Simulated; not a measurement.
Basis-set extrapolation for CH₃ClF₂Si (`FC(F)([SiH3])Cl`) (PBE0-D4/def2-TZVP geometry, frozen core). Multiplicity 1, RHF reference.

|  | def2-TZVPP | def2-QZVPP |
| --- | --- | --- |
| HF | -987.033219 | -987.065319 |
| MP2 correlation | -0.973691 | -1.062477 |
| CCSD(T) correlation | -1.049651 | not run |

Energies in hartree. Use E(X) = E(∞) + A·exp(−7.88·√X) for Hartree–Fock and E(X) = E(∞) + B·X^(−2.97) for correlation, with X = 3 and 4, and add CCSD(T) minus MP2 of the smaller set to the MP2 limit.

Question: What is the CCSD(T) energy at the basis-set limit?

Answer: HF limit: -987.065319 + (-0.032100) × 0.13774 = -987.06974. MP2 limit: -1.062477 + (-0.088786) × 0.74074 = -1.12824. Higher-order term: -1.049651 − (-0.973691) = -0.07596. Total: -988.27394 hartree, 119.9 kcal/mol below CCSD(T)/def2-TZVPP.

Wall times of runs on this molecule (8 atoms): PBE0-D4/def2-TZVPP single point, 2.5 s; CCSD(T)/def2-TZVPP single point, 96 s. They ran on 4 threads of Arm Neoverse V1. The hosts were shared, and the program was a development build.
